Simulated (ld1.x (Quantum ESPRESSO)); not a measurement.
## erbium ultrasoft: all-electron and pseudo phase curves

Er, ultrasoft, made with ld1.x (Quantum ESPRESSO) 7.5 (PBE, fully relativistic). Core [Kr] 4d10, reference 4f12 5s2 5p6 5d0 6s1 6p0 (charge +1). Waves: 5s (bound): rcut 1.60, rcutus 2.10 bohr; 6s (bound): rcut 1.60, rcutus 2.10 bohr; 5p (bound): rcut 2.10, rcutus 2.30 bohr; 6p (bound, empty): rcut 2.10, rcutus 2.30 bohr; 5d (bound, empty): rcut 1.65, rcutus 2.00 bohr; 5d channel at 2.95 Ry: rcut 1.65, rcutus 2.00 bohr; 4f (bound): rcut 0.95, rcutus 1.25 bohr; 4f channel at 1.75 Ry: rcut 0.95, rcutus 1.25 bohr. Local part: all-electron potential smoothed inside 1.90 bohr (lloc = -1). Core correction: Bessel-smoothed model core inside 1.25 bohr. Augmentation charge: built from norm-conserving waves at rcut, not smoothed further.

Open shells are filled in proportion to 2j + 1 (rel_dist='average').

The phase is arctan(r·u′/u) with u = r·R(r), unwrapped; energies in Ry, scanned from -6 to 5 Ry. A pole is an energy at which the radial function vanishes at the test radius. The pseudo phase is shifted by a multiple of π to meet the all-electron one at the reference energy, and phase errors are pseudo minus all-electron; the curves can meet again beyond the range given. Levels narrower than the energy grid can be missing from the lists of poles.

Question: For each channel, where are the poles, and over which energies does the pseudopotential scatter like the atom?

Answer:

| channel | radius (bohr) | reference energy (Ry) | poles, all-electron | poles, pseudo | unbroken range about the reference energy with phases within 0.05 rad | phase error 1 Ry above the reference energy (rad) |
| --- | --- | --- | --- | --- | --- | --- |
| s | 2.49 | -0.67 | -4.16, 3.97 | -4.20, -1.69 | not even at the reference energy | +1.107 |
| p1/2 | 2.49 | -0.42 | -2.42 | -2.47, 0.48 | not even at the reference energy | -2.709 |
| p3/2 | 2.49 | -0.39 | -1.91 | -1.99, -0.96 | not even at the reference energy | +0.247 |
| d3/2 | 2.49 | -0.50 | 0.84 | 0.79 | not even at the reference energy | -0.012 |
| d5/2 | 2.49 | -0.48 | 0.93 | 0.90 | not even at the reference energy | -0.010 |
| f5/2 | 2.49 | -0.76 | -0.70, 4.50 | -0.75, 4.15 | not even at the reference energy | -0.006 |
| f7/2 | 2.49 | -0.68 | -0.62, 4.53 | -0.66, 4.39 | not even at the reference energy | -0.009 |

A Bessel basis up to 400 Ry misses an occupied level by 0.90 Ry, so cutoffs and ghosts were not judged. Its overlap operator is not positive definite in a basis up to 400 Ry (lowest eigenvalue p1/2 -0.18, d3/2 -1.31, d5/2 -4.89), so the file is unfit for use: the generalised eigenproblem breaks down once the basis is large enough, and its test numbers describe a broken file. The potential misses its own reference levels by up to 1.0 eV.

Phases in the s channel:

```csv
E (Ry),all-electron,pseudo
-6.00,1.361,4.501
-5.74,1.349,4.489
-5.48,1.334,4.473
-5.22,1.312,4.449
-4.96,1.273,4.406
-4.70,1.177,4.286
-4.44,0.279,2.679
-4.18,-1.549,1.554
-3.92,-1.683,1.448
-3.66,-1.732,1.403
-3.40,-1.762,1.373
-3.14,-1.786,1.348
-2.88,-1.808,1.322
-2.62,-1.831,1.291
-2.36,-1.855,1.246
-2.10,-1.882,1.145
-1.84,-1.915,-0.243
-1.58,-1.954,-1.705
-1.32,-2.005,-1.817
-1.06,-2.072,-1.878
-0.80,-2.166,-1.933
-0.54,-2.304,-1.994
-0.28,-2.520,-2.068
-0.02,-2.857,-2.166
0.24,-3.309,-2.304
0.50,-3.737,-2.508
0.76,-4.036,-2.807
1.02,-4.225,-3.200
1.28,-4.348,-3.596
1.54,-4.433,-3.900
1.80,-4.495,-4.106
2.06,-4.542,-4.244
2.32,-4.579,-4.341
2.58,-4.609,-4.411
2.84,-4.634,-4.464
3.10,-4.656,-4.505
3.36,-4.675,-4.539
3.62,-4.692,-4.566
3.88,-4.707,-4.589
4.14,-4.722,-4.609
4.40,-4.736,-4.627
4.66,-4.749,-4.642
4.92,-4.762,-4.655
```

The calculation behind this took 6.8 s of wall time on one thread (processor not recorded).
